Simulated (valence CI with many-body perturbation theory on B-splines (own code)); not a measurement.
Values are calculated unless marked as measured or tabulated.
**Level structure of Rg¹⁰⁶⁺**

Level of theory: configuration interaction combined with many-body perturbation theory (CI+MBPT): three valence electrons over a frozen Dirac-Fock core [He], a basis of 11 s, 11 p, 9 d, 7 f, 5 g, 2 h, 1 i functions for each j, with the one-electron correlation potential Σ1, the two-electron term Σ2, the three-electron term Σ3, Breit, model QED; selected CI, second order for the rest (own B-spline code, finite nucleus).

No measured spectrum was set against this ion. As an estimate, large intervals hold to a few tenths of a per cent, small ones and those within an open d or f shell to about a per cent. The start configuration was taken from a lighter ion of the sequence.

Levels 46 to 90 of 99, with energies above the lowest level, (2s^2 2p1/2) J=1/2. "Leading %" is the weight of the configuration and term that name the level; weights of strongly mixed levels are sums over their largest components and can fall short. In the jj column 3d3/2^4 stands for four electrons in 3d with j = 3/2.

```csv
No.,Configuration,Term,J,E (eV),Leading %,Second component,g,Leading jj
46,2s.2p.4s,4P°,1/2,40582,81,17 % 2s.2p.4s 2P°,2.257,2s 2p1/2 4s (100 %)
47,2s.2p.4s,4P°,3/2,40617,56,44 % 2s.2p.4s 2P°,1.458,2s 2p1/2 4s (100 %)
48,2s.2p.4p,4D,1/2,40627,69,21 % 2s.2p.4p 2P,0.294,2s 2p1/2 4p1/2 (100 %)
49,2s.2p.4s,2P°,1/2,40636,92,8 % 2s.2p.4s 4P°,0.657,2s 2p1/2 4s (100 %)
50,2s.2p.4p,4D,3/2,40662,38,36 % 2s.2p.4p 2D,1.012,2s 2p1/2 4p1/2 (100 %)
51,2s.2p.4p,4P,1/2,40692,42,31 % 2s.2p.4p 2S,1.731,2s 2p1/2 4p1/2 (100 %)
52,2p2.4s,4P,1/2,41145,44,32 % 2p2.4s 2S,1.972,2p1/2^2 4s (98 %)
53,2p2.4p,2P°,1/2,41186,48,37 % 2p2.4p 4D°,0.635,2p1/2^2 4p1/2 (98 %)
54,2s.2p.3s,4P°,5/2,41428,100,,1.510,2s 2p3/2 3s (100 %)
55,2s.2p.3s,2P°,3/2,41483,72,27 % 2s.2p.3s 4P°,1.334,2s 2p3/2 3s (98 %)
56,2s.2p.3p,2D,5/2,41588,44,38 % 2s.2p.3p 4D,1.244,2s 2p3/2 3p1/2 (99 %)
57,2s.2p.3p,4P,3/2,41598,45,28 % 2s.2p.3p 4S,1.562,2s 2p3/2 3p1/2 (100 %)
58,2s.2p.3s,2P°,1/2,41611,89,11 % 2s.2p.3s 4P°,0.803,2s 2p3/2 3s (100 %)
59,2s.2p.3s,2P°,3/2,41633,83,16 % 2s.2p.3s 4P°,1.333,2s 2p3/2 3s (99 %)
60,2s2.4p,2P°,3/2,41673,97,,1.313,2s^2 4p3/2 (97 %)
61,2s2.4d,2D,3/2,41703,95,,0.782,2s^2 4d3/2 (95 %)
62,2s.2p.3p,2P,1/2,41756,45,22 % 2s.2p.3p 2S,1.247,2s 2p3/2 3p1/2 (98 %)
63,2s.2p.3p,2D,3/2,41758,59,18 % 2s.2p.3p 2P,0.924,2s 2p3/2 3p1/2 (95 %)
64,2p2.3s,4P,3/2,41926,88,9 % 2p2.3s 2P,1.607,2p1/2 2p3/2 3s (99 %)
65,2p2.3s,2D,5/2,41935,66,33 % 2p2.3s 4P,1.244,2p1/2 2p3/2 3s (99 %)
66,2p2.3s,2P,1/2,41935,56,28 % 2p2.3s 4P,1.273,2p1/2 2p3/2 3s (85 %)
67,2p2.3s,2D,3/2,41937,46,24 % 2p2.3s 2P,0.923,2p1/2 2p3/2 3s (71 %)
68,2s.2p.4p,4P,3/2,41970,35,19 % 2s.2p.4p 4S,1.448,2s 2p1/2 4p3/2 (85 %)
69,2s2.4d,2D,5/2,41988,84,6 % 2s.2p.4p 4D,1.193,2s^2 4d5/2 (84 %)
70,2s.2p.4d,4F°,3/2,41991,53,15 % 2s.2p.4d 2D°,0.713,2s 2p1/2 4d3/2 (95 %)
71,2s2.4f,2F°,5/2,42004,97,,0.838,2s^2 4f5/2 (97 %)
72,2s.2p.4p,2D,5/2,42004,37,34 % 2s.2p.4p 4D,1.256,2s 2p1/2 4p3/2 (86 %)
73,2s.2p.4p,2D,3/2,42013,38,22 % 2s.2p.4p 2P,1.107,2s 2p1/2 4p3/2 (86 %)
74,2p2.3p,4P°,1/2,42013,49,27 % 2p2.3p 4D°,1.675,2p1/2 2p3/2 3p1/2 (98 %)
75,2p2.3p,2F°,5/2,42014,39,22 % 2p2.3p 2D°,0.970,2p1/2 2p3/2 3p1/2 (76 %)
76,2s.2p.4p,2P,1/2,42015,41,19 % 2s.2p.4p 2S,1.366,2s 2p1/2 4p3/2 (86 %)
77,2p2.3p,4D°,3/2,42016,49,23 % 2p2.3p 2D°,1.034,2p1/2 2p3/2 3p1/2 (94 %)
78,2s.2p.4d,4F°,5/2,42032,26,22 % 2s.2p.4d 2F°,0.955,2s 2p1/2 4d3/2 (75 %)
79,2s.2p.4d,2D°,3/2,42035,28,22 % 2s.2p.4d 2P°,0.993,2s 2p1/2 4d3/2 (99 %)
80,2s.2p.4d,4D°,1/2,42039,50,43 % 2s.2p.4d 2P°,0.518,2s 2p1/2 4d3/2 (98 %)
81,2s2.4f,2F°,7/2,42135,98,,1.124,2s^2 4f7/2 (98 %)
82,2p2.3p,2P°,3/2,42148,43,22 % 2p2.3p 2D°,1.247,2p1/2 2p3/2 3p1/2 (98 %)
83,2s.2p.4d,4D°,5/2,42280,28,26 % 2s.2p.4d 4P°,1.233,2s 2p1/2 4d5/2 (100 %)
84,2s.2p.4f,4G,5/2,42290,42,19 % 2s.2p.4f 2D,0.842,2s 2p1/2 4f5/2 (100 %)
85,2s.2p.4d,2F°,7/2,42315,44,34 % 2s.2p.4d 4F°,1.186,2s 2p1/2 4d5/2 (100 %)
86,2s.2p.4d,2F°,5/2,42321,36,30 % 2s.2p.4d 2D°,1.128,2s 2p1/2 4d5/2 (100 %)
87,2s.2p.4d,2P°,3/2,42324,40,29 % 2s.2p.4d 2D°,1.169,2s 2p1/2 4d5/2 (100 %)
88,2s.2p.4f,2G,7/2,42327,42,31 % 2s.2p.4f 4G,0.941,2s 2p1/2 4f5/2 (100 %)
89,2s.2p.4f,4G,5/2,42330,32,31 % 2s.2p.4f 2F,0.873,2s 2p1/2 4f5/2 (100 %)
90,2s.2p.4f,4F,3/2,42331,45,44 % 2s.2p.4f 2D,0.691,2s 2p1/2 4f5/2 (100 %)
```

Timing: the run behind this took 1.9 min (wall time) on one thread of Arm Neoverse V1. The host was shared with other jobs, which can slow a run.
